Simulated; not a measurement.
Species: Lr2+. Configuration: [Rn] 5f14 7s1. Method: scalar-relativistic Kohn-Sham, r2SCAN, spin-polarised, spherical densities, finite nucleus; open shells are filled with parallel spins first (spin-orbit coupling, left out, can overturn this in heavy ions); meta-GGA in the generalised Kohn-Sham scheme; Fermi nuclear charge, rms radius 5.95 fm (estimated from 0.836 A^(1/3) + 0.57 fm); computed with a radial shooting solver on a logarithmic mesh with Libxc functionals.

Normalised radial functions P(r) = r R(r), r in bohr:

| r | 6p up |
|---|---|
| 0.00233 | 0.0130 |
| 0.003209 | 0.0210 |
| 0.004384 | 0.0332 |
| 0.005989 | 0.0513 |
| 0.008182 | 0.0771 |
| 0.01127 | 0.1117 |
| 0.01539 | 0.1496 |
| 0.02103 | 0.1794 |
| 0.02896 | 0.1769 |
| 0.03957 | 0.1109 |
| 0.05405 | -0.0306 |
| 0.07385 | -0.1951 |
| 0.1017 | -0.2408 |
| 0.1389 | -0.0401 |
| 0.1898 | 0.2740 |
| 0.2593 | 0.2972 |
| 0.3571 | -0.1499 |
| 0.4878 | -0.5056 |
| 0.6665 | -0.1800 |
| 0.9105 | 0.5536 |
| 1.254 | 0.9616 |
| 1.713 | 0.7989 |
| 2.34 | 0.4100 |
| 3.223 | 0.1262 |
| 4.403 | 0.0237 |
| 6.015 | 0.0019 |
| 8.217 | 0.0000 |

6p up: eigenvalue -47.144 eV, 4 radial nodes at r = 0.0510, 0.145, 0.327, 0.722 bohr, <r> = 1.50 bohr, 90 % of the charge inside 2.17 bohr.

Run time: the calculation behind this took 0.26 s on one thread (processor not recorded).
